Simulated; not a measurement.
Isolated molecules relaxed with PBE0-D4/def2-TZVP; ΔE leaves out vibrations. CCSD(T)/CBS adds triple-zeta CCSD(T) − MP2 to the extrapolated MP2 energy (def2 sets, frozen cores). This one scheme is used for every species. Functionals use def2-TZVPP. B3LYP here is the variant with VWN-RPA as its local correlation; programs differ in this. For Se outer-core shells are correlated without core-valence functions, which leaves a few kJ/mol of doubt a bond. Scalar relativity is left out up to krypton. One conformer a species, not always the lowest.

Reaction (formal loss of a carbene): `CC(F)C=[Se]` → `CC=[Se]` + `[CH]F`

Task: Is it downhill or uphill in electronic energy at CCSD(T)/CBS, and by how much? (An estimate is asked.)

Result: Computed: Uphill: ΔE = +374.8 kJ/mol.

Task: What do these levels give: PBE-D4, r2SCAN-D4, PBE0-D4, ωB97X-V, B2PLYP, B3LYP, MP2/def2-TZVPP, SCS-MP2/def2-TZVPP, CCSD/def2-TZVPP, HF/def2-QZVPP, SCS-MP2/def2-QZVPP, HF/CBS(def2)? (Best estimate.)

Result: The calculation gave: PBE-D4 388.2, r2SCAN-D4 395.6, PBE0-D4 396.8, ωB97X-V 379.8, B2PLYP 371.0, B3LYP 359.4, MP2/def2-TZVPP 398.5, SCS-MP2/def2-TZVPP 379.4, CCSD/def2-TZVPP 366.1, HF/def2-QZVPP 324.1, SCS-MP2/def2-QZVPP 381.9, HF/CBS(def2) 324.0 kJ/mol.

Largest T1 diagnostic among the species: 0.018.

The D4 term adds +12.0 kJ/mol with B3LYP and +6.5 kJ/mol with PBE0; it sums over pairs of atoms, weighted by their polarisabilities, and B3LYP, whose exchange is more repulsive, gets the larger term. From PBE to PBE0 (25 % exact exchange), in def2-TZVPP and without D4, ΔE moves by +9.6 kJ/mol.

Wall times of runs on species here (3 to 10 atoms): PBE-D4/def2-TZVPP single point (3 runs), 0.75 to 4.9 s each on 2 to 4 threads; wB97X-V/def2-TZVPP single point (3 runs), 1.5 to 15 s each on 2 to 4 threads; PBE0-D4/def2-TZVP relaxation (3 runs), 6 to 57 s each on 2 to 4 threads; PBE0-D4/def2-TZVP vibrational analysis (2 runs), 5.5 s to 5 min each on 2 threads. They ran on AMD EPYC or Arm Neoverse V2 (where recorded). Some hosts were shared with other jobs. The program was a development build.
